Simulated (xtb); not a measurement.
BaCl$_{2}$, charge -1, doublet, geometry from GFN2-xTB of the parent state (such geometries of metal compounds can be far from the true shape) (a state made from the parent by changing its charge; the spin is typed, not shown lowest). Electronic smearing spreads the unpaired electron over two nearly degenerate orbitals (occupations 0.54 and 0.46), so the results are for a mixture and not for one pure doublet state.

The xtb input:
```
$ xtb mol.xyz --gfn 1 --chrg -1 --uhf 1 --json

# file mol.xyz
3

Ba     0.29970232     0.35674088     0.39460706
Cl     0.97266002    -0.25073526    -2.06809506
Cl    -1.95991471    -0.92441117     0.76821298
```

Question: What does this run give for the partial charges in atom order, total energy?

Answer: 
```
Quantity                                               Result
-----------------------------  ------------------------------
partial charges in atom order  Ba1 0.43, Cl2 -0.71, Cl3 -0.71
total energy                                     -9.388870 Ha
```
